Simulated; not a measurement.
All-electron atom: the chromium ion Cr+ in [Ar] 3d5 (the NIST ground configuration). Method: non-relativistic Kohn-Sham, PBE, spin-polarised, spherical densities, point nucleus; open shells are filled with parallel spins first; computed with a radial shooting solver on a logarithmic mesh with Libxc functionals.

Local quantities along the radius. ELF = 1/(1 + alpha^2) is the electron localisation function; alpha = (tau - tau_W)/tau_unif compares the Pauli kinetic energy density with that of the uniform gas (summed over spins); 4 pi r^2 rho is in e/bohr; -r V(r) is the screened charge that the Kohn-Sham potential of spin up presents (atomic units).

| r (bohr) | ELF | alpha | 4 pi r^2 rho | -r V(r) |
|---|---|---|---|---|
| 0.004703 | 1.000 | 0.01627 | 2.067 | 23.64 |
| 0.006124 | 1.000 | 0.01784 | 3.274 | 23.52 |
| 0.008039 | 1.000 | 0.02021 | 5.145 | 23.36 |
| 0.01055 | 0.999 | 0.02381 | 7.859 | 23.15 |
| 0.01374 | 0.999 | 0.02933 | 11.44 | 22.89 |
| 0.01803 | 0.998 | 0.03887 | 16.06 | 22.53 |
| 0.02367 | 0.997 | 0.05628 | 21.17 | 22.08 |
| 0.03082 | 0.992 | 0.08979 | 25.65 | 21.54 |
| 0.04046 | 0.973 | 0.1663 | 28.33 | 20.84 |
| 0.05268 | 0.892 | 0.3472 | 27.97 | 20.03 |
| 0.06915 | 0.611 | 0.7985 | 24.96 | 19.02 |
| 0.09076 | 0.308 | 1.501 | 22.08 | 17.82 |
| 0.1182 | 0.311 | 1.490 | 22.88 | 16.51 |
| 0.1551 | 0.587 | 0.8390 | 27.72 | 15.06 |
| 0.2036 | 0.802 | 0.4968 | 31.26 | 13.46 |
| 0.2651 | 0.822 | 0.4659 | 27.46 | 11.80 |
| 0.348 | 0.534 | 0.9337 | 17.61 | 10.06 |
| 0.4532 | 0.160 | 2.294 | 10.91 | 8.329 |
| 0.5948 | 0.388 | 1.256 | 11.42 | 6.763 |
| 0.7807 | 0.765 | 0.5536 | 13.45 | 5.211 |
| 1.017 | 0.790 | 0.5149 | 11.18 | 3.885 |
| 1.334 | 0.639 | 0.7514 | 6.295 | 2.879 |
| 1.738 | 0.365 | 1.318 | 2.740 | 2.248 |
| 2.281 | 0.165 | 2.249 | 1.013 | 1.847 |
| 2.994 | 0.069 | 3.674 | 0.3418 | 1.593 |
| 3.898 | 0.020 | 6.919 | 0.09609 | 1.466 |
| 5.117 | 0.003 | 18.23 | 0.01687 | 1.369 |
| 6.716 | 0.000 | 76.25 | 0.001501 | 1.203 |

On this mesh the ELF has minima near r = 0.10, 0.45 bohr, which separate the shells, and maxima near 0.23 (0.83), 0.89 (0.80).

Cost: the run behind this took 0.23 s (wall time) on one thread (processor not recorded).
